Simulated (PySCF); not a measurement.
Isomers of C6H10O2, mass 114.068 u with the commonest isotopes. Level of theory: PBE0/def2-SVPD in PySCF (dipole) on a GFN2-xTB geometry, gas phase. One conformer each, none proved a minimum here; rigid rotors.

**Question.** Order these by rotational constant C, smallest first.
A. `[CH3:1][CH2:2][CH2:3][C:4](=[O:5])[C:6]([CH3:7])=[O:8]` with C1–C2–C3–C4 178°, C2–C3–C4–O5 -1°, C3–C4–C6–C7 -175° (2,3-hexanedione)
B. `[CH:1]#[C:2][CH2:3][CH2:4][O:5][CH2:6][O:7][CH3:8]` with C2–C3–C4–O5 73°, C3–C4–O5–C6 -178°, C4–O5–C6–O7 -67°, O5–C6–O7–C8 -67°
C. `[CH2:1]=[CH:2][O:3][C:4](=[O:5])[CH2:6][CH2:7][CH3:8]` with C1–C2–O3–C4 180°, C2–O3–C4–O5 0°, O3–C4–C6–C7 180°, C4–C6–C7–C8 180° (vinyl butyrate)
D. `[CH3:1][CH:2]([CH3:3])[C@@H:4]1[CH2:5][O:6][C:7]1=[O:8]` with C1–C2–C4–C5 166°

**Answer.** C (766.6 MHz), B (817.3 MHz), A (875.9 MHz), D (1184 MHz).

**Question.** Order these by radius of gyration √(Σ m r²/M), smallest first.
A. `[CH3:1][CH2:2][CH2:3][C:4](=[O:5])[C:6]([CH3:7])=[O:8]` with C1–C2–C3–C4 178°, C2–C3–C4–O5 -1°, C3–C4–C6–C7 -175° (2,3-hexanedione)
B. `[CH:1]#[C:2][CH2:3][CH2:4][O:5][CH2:6][O:7][CH3:8]` with C2–C3–C4–O5 73°, C3–C4–O5–C6 -178°, C4–O5–C6–O7 -67°, O5–C6–O7–C8 -67°
C. `[CH3:1][CH:2]([CH3:3])[C@@H:4]1[CH2:5][O:6][C:7]1=[O:8]` with C1–C2–C4–C5 166°
D. `[CH2:1]=[CH:2][O:3][C:4](=[O:5])[CH2:6][CH2:7][CH3:8]` with C1–C2–O3–C4 180°, C2–O3–C4–O5 0°, O3–C4–C6–C7 180°, C4–C6–C7–C8 180° (vinyl butyrate)

**Answer.** C (1.966 Å), A (2.262 Å), B (2.378 Å), D (2.413 Å).

**Question.** Order these by dipole moment, smallest first.
A. `[CH:1]#[C:2][CH2:3][CH2:4][O:5][CH2:6][O:7][CH3:8]` with C2–C3–C4–O5 73°, C3–C4–O5–C6 -178°, C4–O5–C6–O7 -67°, O5–C6–O7–C8 -67°
B. `[CH3:1][CH:2]([CH3:3])[C@@H:4]1[CH2:5][O:6][C:7]1=[O:8]` with C1–C2–C4–C5 166° (alpha-isopropyl-beta-propiolactone)
C. `[CH3:1][CH2:2][CH2:3][C:4](=[O:5])[C:6]([CH3:7])=[O:8]` with C1–C2–C3–C4 178°, C2–C3–C4–O5 -1°, C3–C4–C6–C7 -175°
D. `[CH2:1]=[CH:2][O:3][C:4](=[O:5])[CH2:6][CH2:7][CH3:8]` with C1–C2–O3–C4 180°, C2–O3–C4–O5 0°, O3–C4–C6–C7 180°, C4–C6–C7–C8 180° (vinyl butyrate)

**Answer.** C (0.39 D), A (0.82 D), D (1.71 D), B (4.30 D).

| SMILES | point group | Ia (u·Å²) | Ib (u·Å²) | Ic (u·Å²) | κ | μa (D) | μb (D) | μc (D) |
| --- | --- | --- | --- | --- | --- | --- | --- | --- |
| C#CCCOCOC | C1 | 84.19 | 587.62 | 618.32 | -0.98 | 0.56 | 0.60 | 0.03 |
| CC(C)[C@@H]1COC1=O | C1 | 154.26 | 300.67 | 426.94 | -0.52 | 3.22 | 2.77 | 0.64 |
| C=COC(=O)CCC | Cs | 70.54 | 598.08 | 659.26 | -0.98 | 0.33 | 1.68 | 0.00 |
| CCCC(=O)C(C)=O | near Cs | 112.01 | 477.83 | 576.99 | -0.90 | 0.26 | 0.18 | 0.24 |

Time and hardware: 4 timed runs behind this (TDDFT PBE0/def2-SVPD; inputs of 18 atoms) needed 41 to 57 s of wall time each, on one thread of various Arm Neoverse and Intel Xeon processors. The hosts were shared, so the times are rough.
